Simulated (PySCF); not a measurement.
**Telling isomers of C4H10FNSi2 apart by NMR**

How the numbers were obtained: GIAO PBE0/pcSseg-1 shieldings, GFN2-xTB structure, in PySCF 2.14 (fast rotation and ring inversion assumed for equivalent nuclei, single conformer, non-relativistic, gas phase).

References, each an isolated molecule treated in the same way: TMS for ¹H (σref 31.72) and ¹³C (σref 186.93). Splittings of carbon signals by F and P are missing where no couplings were computed. Where no couplings were computed, multiplicities follow the n + 1 count of equivalent neighbours, and m marks all less simple cases (inequivalent or close neighbours, rings, F or P nearby). Shifts are as computed. Against solution values, carbons near 30 ppm lie about +3 ppm off and those near 130 ppm about +5 ppm. Of 1211 compounds with measured shifts, 218 miss one by over three times the rms of a fit or turn the order of signals round; such compounds aren't used in these exercises.

(1) Tabulate the signals of `F[Si@H]1[SiH2]CN1C1CC1`, `F[SiH2]N1C[SiH2]C12CC2`, `C=C/C=C/N([SiH3])[SiH2]F` and their relative energies.

(2) What is the quickest way to tell F[Si@H]1[SiH2]CN1C1CC1 from F[SiH2]N1C[SiH2]C12CC2?

(3) What is the quickest way to tell F[SiH2]N1C[SiH2]C12CC2 from C=C/C=C/N([SiH3])[SiH2]F?

(4) What is the quickest way to tell F[Si@H]1[SiH2]CN1C1CC1 from C=C/C=C/N([SiH3])[SiH2]F?

## Answers

(1) 
| SMILES | carbon types | δC | δH | E rel. (kcal/mol) |
| --- | --- | --- | --- | --- |
| F[Si@H]1[SiH2]CN1C1CC1 | 1×CH 3×CH2 | 37.2, 37.0, 10.3, 8.4 | 5.60 (m, 1H), 4.45 (m, 1H), 4.18 (m, 1H), 3.00 (m, 1H), 2.95 (m, 1H), 2.14 (m, 1H), 0.81 (m, 1H), 0.53 (m, 1H), 0.47 (m, 1H), 0.23 (m, 1H) | 13.4 |
| F[SiH2]N1C[SiH2]C12CC2 | 1×C 3×CH2 | 36.5, 33.6, 13.7 | 5.03 (m, 2H), 4.93 (m, 2H), 3.51 (m, 2H), 0.65 (m, 2H), 0.48 (m, 2H) | 25.9 |
| C=C/C=C/N([SiH3])[SiH2]F | 3×CH 1×CH2 | 143.4, 141.9, 116.6, 116.2 | 6.84 (m, 1H), 6.52 (m, 1H), 5.72 (m, 1H), 5.27 (m, 1H), 5.26 (m, 2H), 5.07 (m, 1H), 4.55 (s, 3H) | 0.0 |

Energies are electronic energies at PBE0/pcSseg-1 on these geometries, without zero-point or thermal terms, each for the one conformer computed, which needn't be the lowest.

(2) Count the carbon signals: 4 against 3. The first has a three-membered-ring carbon (CH) at 37.0 ppm, the second a three-membered-ring carbon (C) at 36.5 ppm. Their most deshielded carbons lie at 37.2 and 36.5 ppm. In the proton spectra the most deshielded non-exchanging signals are 5.60 (m, 1H) and 5.03 (m, 2H).

(3) Count the carbon signals: 3 against 4. The first has a three-membered-ring carbon (C) at 36.5 ppm, the second an alkene CH at 143.4 ppm. In the proton spectra the most deshielded non-exchanging signals are 5.03 (m, 2H) and 6.84 (m, 1H).

(4) Both give the same number of carbon signals, but DEPT or the intensities differ. The first has an sp3 CH2 bonded to N and Si at 37.2 ppm, the second an alkene CH at 143.4 ppm. In the proton spectra the most deshielded non-exchanging signals are 5.60 (m, 1H) and 6.84 (m, 1H).

Timing: 3 timed runs behind this (PBE0/pcSseg-1 NMR shielding; inputs of 18 atoms) took 36 to 74 s of wall time each, on one thread of various Arm Neoverse and Intel Xeon processors. The hosts were shared with other jobs, which can slow a run.
